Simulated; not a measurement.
Al(NH3)Me3 (C3H12AlN). Charge 0, multiplicity 1. Geometry PBE-D4/def2-SVP.

```csv
atom,x (Å),y (Å),z (Å)
Al1,-0.1175,0.2087,-0.1416
C2,-0.0597,-0.5608,-1.9806
C3,1.1756,1.6678,0.2780
C4,-1.8923,0.2729,0.7656
N5,0.7718,-1.3717,0.9315
H6,0.2245,-2.2414,0.8572
H7,0.8564,-1.1539,1.9349
H8,1.7200,-1.5824,0.5882
H9,-0.5180,0.1402,-2.7135
H10,-0.6259,-1.5140,-2.0803
H11,0.9729,-0.7516,-2.3492
H12,0.8807,2.6118,-0.2325
H13,2.2132,1.4521,-0.0625
H14,1.2297,1.9141,1.3620
H15,-1.8253,0.4840,1.8564
H16,-2.4848,-0.6617,0.6472
H17,-2.5213,1.0860,0.3391
```

Question: Estimate the orbital energies around the gap (eV) with LDA (SPW92)/def2-TZVP, PBE-D4/def2-TZVP, PBE0-D4/def2-SVP, PBE0-D4/def2-TZVP, r2SCAN0-D4/def2-TZVP.

Answer: 
```csv
orbital,LDA (SPW92)/def2-TZVP,PBE-D4/def2-TZVP,PBE0-D4/def2-SVP,PBE0-D4/def2-TZVP,r2SCAN0-D4/def2-TZVP
HOMO−5,-8.46,-8.42,-9.77,-9.88,-10.11
HOMO−4,-8.46,-8.42,-9.77,-9.88,-10.11
HOMO−3,-8.35,-8.32,-9.67,-9.78,-10.01
HOMO−2,-7.30,-7.20,-8.51,-8.61,-8.80
HOMO−1,-5.64,-5.52,-6.70,-6.79,-6.97
HOMO,-5.64,-5.52,-6.70,-6.79,-6.97
LUMO,-1.09,-0.99,0.39,-0.16,0.31
LUMO+1,0.44,0.58,1.86,1.33,1.73
LUMO+2,0.70,0.81,2.40,1.62,2.18
LUMO+3,0.70,0.82,2.40,1.62,2.18
LUMO+4,1.42,1.54,3.07,2.39,2.88
LUMO+5,1.42,1.54,3.07,2.39,2.88
```

Timing: 5 timed runs behind this (inputs of 17 atoms) took 2.3 to 9 s of wall time each (median 4.5 s), on 4 threads of Arm Neoverse N1. Among them: PBE0-D4/def2-SVP single point, 2.6 s; r2SCAN0-D4/def2-TZVP single point, 9 s. Each time covers all that its run computed. The hosts were shared, so the times are rough. The program was a development build.
